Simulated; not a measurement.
Two structures of CH6O2Si, singlet, reached by relaxing down either side of one saddle point (PBE0-D4/def2-TZVP). Energies are electronic, without zero-point energy. Computed with an electronic-structure code (basis: def2-TZVPP and def2-QZVPP); correlated methods freeze the cores. Extrapolation: Hartree–Fock as exp(−7.88 √X), correlation as X^−2.97. First:

| atom | x (Å) | y (Å) | z (Å) |
| --- | --- | --- | --- |
| Si1 | -0.2616 | 0.5106 | 0.0837 |
| C2 | 0.8344 | -0.8964 | 0.5841 |
| H3 | -0.3655 | 1.5630 | 1.1243 |
| O4 | -1.8268 | 0.0501 | -0.1390 |
| O5 | 0.4092 | 1.1142 | -1.2941 |
| H6 | 0.4602 | -1.3763 | 1.4912 |
| H7 | 0.8883 | -1.6498 | -0.2065 |
| H8 | 1.8504 | -0.5435 | 0.7760 |
| H9 | -1.9942 | -0.6695 | -0.7496 |
| H10 | 0.0055 | 1.8976 | -1.6703 |

Second:

```xyz
10
angstrom
Si -1.4084 1.3741 -0.4456
C 1.1842 -0.6978 1.1344
H 1.2259 0.2997 1.5732
O -2.2067 -0.0596 -0.3773
O -0.4509 1.0873 -1.7753
H 0.2080 -1.1392 1.3336
H 1.3400 -0.6291 0.0578
H 1.9629 -1.3186 1.5771
H -1.9865 -0.7216 -1.0420
H 0.1317 1.8047 -2.0358
```

Question: Which bonds change from the first to the second?

Answer: CH₆O₂Si ([CH3][SiH]([OH])[OH]) → SiH₂O₂ ([OH][Si][OH]) + CH₄; bonds formed: C2–H3; bonds broken: Si1–C2, Si1–H3.

Question: Give the saddle point's structure and its height above each. (An estimate is asked for; the value comes from the calculation.)

Answer: By the calculation: 87.02 kcal/mol above the first and 56.07 kcal/mol above the second (CCSD(T) at an estimated basis limit (MP2 extrapolated from triple and quadruple zeta, plus CCSD(T) − MP2 in triple zeta)).
| atom | x (Å) | y (Å) | z (Å) |
| --- | --- | --- | --- |
| Si1 | -0.5711 | 0.8866 | -0.0101 |
| C2 | 0.7554 | -0.6727 | 0.7192 |
| H3 | 0.2605 | 0.7546 | 1.2273 |
| O4 | -1.9055 | -0.0655 | -0.1429 |
| O5 | 0.2356 | 0.9920 | -1.4564 |
| H6 | 0.2564 | -1.3255 | 1.4328 |
| H7 | 0.7781 | -1.1055 | -0.2884 |
| H8 | 1.7773 | -0.4442 | 1.0213 |
| H9 | -1.8063 | -0.8808 | -0.6433 |
| H10 | 0.2196 | 1.8610 | -1.8595 |

No T1 diagnostic of these runs exceeds 0.014. The restricted Hartree–Fock reference is unstable towards an unrestricted one at one or more of these structures.

Losses and insertions of silylenes and their heavier kin drive the gas-phase chemistry of silicon and germanium vapour deposition.

Labels in which every atom is bracketed show which atoms are joined, not bond orders.

For scale, one of the runs: CCSD(T)/def2-TZVPP, 219 basis functions, launched by `dft run in.yaml --threads 4 --pin off --events-out ev --progress --plain --max-ram 9574MiB`. Hardware: 4 CPU threads of an Arm Neoverse V1, shared host. Wall time 66 s; peak host memory 3.4 GiB.
